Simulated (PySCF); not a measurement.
## What each rung costs, and what it gives

Saddle point of CH$_{5}$BF$_{2}$S, closed shell (CH₃BF₂ ([CH3][B]([F])[F]) + H₂S → BHSF₂ ([F][B]([F])[SH]) + CH₄; bonds formed: B1–S6, C2–H5; bonds broken: B1–C2, H5–S6), PBE0-D4/def2-TZVP structure:

| atom | x (Å) | y (Å) | z (Å) |
| --- | --- | --- | --- |
| B1 | -0.8001 | 0.1943 | -0.0279 |
| C2 | 0.7742 | 0.0352 | -0.7956 |
| F3 | -1.7210 | -0.3814 | -0.8239 |
| F4 | -0.9659 | 1.4802 | 0.3355 |
| H5 | 0.3301 | -0.5908 | 0.3974 |
| S6 | -0.6423 | -0.9952 | 1.6736 |
| H7 | 1.6171 | 0.5394 | -0.3232 |
| H8 | 1.0717 | -0.9285 | -1.2116 |
| H9 | 0.4298 | 0.6568 | -1.6276 |
| H10 | -0.0939 | -0.0101 | 2.4034 |

Barriers are electronic and count from the start structure reached by relaxing down the imaginary mode.

Computed with PySCF 2.14 with density fitting (its default auxiliary sets; JK sets also for MP2 and CCSD(T)) (basis: as named in each row); correlated methods freeze the cores. B3LYP uses VWN-RPA correlation. Extrapolation: Hartree–Fock as exp(−7.88 √X), correlation as X^−2.97.

Times are rough, for one single point on 4 threads of a shared host (Arm Neoverse V2).

The estimate by CCSD(T) at an estimated basis limit (MP2 extrapolated from triple and quadruple zeta, plus CCSD(T) − MP2 in triple zeta) is 1.790 eV.

```json
{"method": "HF", "basis": "STO-3G", "time (s)": "under 1", "barrier (eV)": "3.606", "method less estimate": "1.816"}
{"method": "B3LYP-D4", "basis": "6-31G", "time (s)": "3", "barrier (eV)": "1.858", "method less estimate": "0.068"}
{"method": "PBE0-D4", "basis": "def2-SVP", "time (s)": "5", "barrier (eV)": "1.449", "method less estimate": "-0.341"}
{"method": "PBE-D4", "basis": "def2-SVP", "time (s)": "6", "barrier (eV)": "1.242", "method less estimate": "-0.548"}
{"method": "MP2", "basis": "def2-QZVPP", "time (s)": "9", "barrier (eV)": "1.678", "method less estimate": "-0.112"}
{"method": "SPW92", "basis": "def2-TZVPP", "time (s)": "13", "barrier (eV)": "1.002", "method less estimate": "-0.788"}
{"method": "PBE0-D4", "basis": "def2-TZVPP", "time (s)": "16", "barrier (eV)": "1.539", "method less estimate": "-0.251"}
{"method": "B3LYP-D4", "basis": "def2-TZVPP", "time (s)": "16", "barrier (eV)": "1.806", "method less estimate": "0.016"}
{"method": "BHLYP-D4", "basis": "def2-TZVPP", "time (s)": "16", "barrier (eV)": "2.048", "method less estimate": "0.258"}
{"method": "PBE-D4", "basis": "def2-TZVPP", "time (s)": "17", "barrier (eV)": "1.355", "method less estimate": "-0.435"}
{"method": "r2SCAN-D4", "basis": "def2-TZVPP", "time (s)": "43", "barrier (eV)": "1.490", "method less estimate": "-0.300"}
{"method": "CCSD(T)", "basis": "def2-SVP", "time (s)": "51", "barrier (eV)": "1.916", "method less estimate": "0.126"}
{"method": "wB97M-V", "basis": "def2-TZVPP", "time (s)": "200", "barrier (eV)": "1.794", "method less estimate": "0.004"}
{"method": "CCSD(T)", "basis": "def2-TZVPP", "time (s)": "1100", "barrier (eV)": "1.849", "method less estimate": "0.059"}
```

All methods are single points on the PBE0-D4 structures.

The T1 diagnostic stays at or below 0.012.

Labels in which every atom is bracketed show which atoms are joined, not bond orders.
